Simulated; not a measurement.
The gradient vanishes at this geometry of H5N, reached from a start meant as NH5, here in pieces H4N + H.

```xyz
6

N     -0.0003     0.0000     0.3114
H      0.0011     0.0000     1.3526
H      0.0022     0.0000    -1.9298
H      0.9155     0.0000    -0.1710
H     -0.4592     0.7939    -0.1684
H     -0.4592    -0.7939    -0.1684
```
Charge 0, spin multiplicity 1.

Question: Minimum or saddle, according to B3LYP (VWN5)-D3(BJ)/def2-TZVP, restricted?

Answer: Saddle of order 2, 494i, 488i cm⁻¹. Vibrational wavenumbers (cm⁻¹): 494i, 488i, 987, 1288, 1289, 1386, 1600, 1600, 3071, 3241, 3244, 3294. The lowest imaginary mode moves mainly H4, H3, H6, H5, H2. Stepping along the imaginary modes and relaxing lowers the energy by 2.94 eV: it ends as a complex of H3N + H2 (closest contact N1···H4 2.6 Å), SMILES N.[H][H], and the point group is then C3v (minimum of the loosely bound pieces). The finite-difference Hessian keeps the D3 coordination weights fixed. At the end point: Distances between the pieces and their soft modes are only loosely converged.
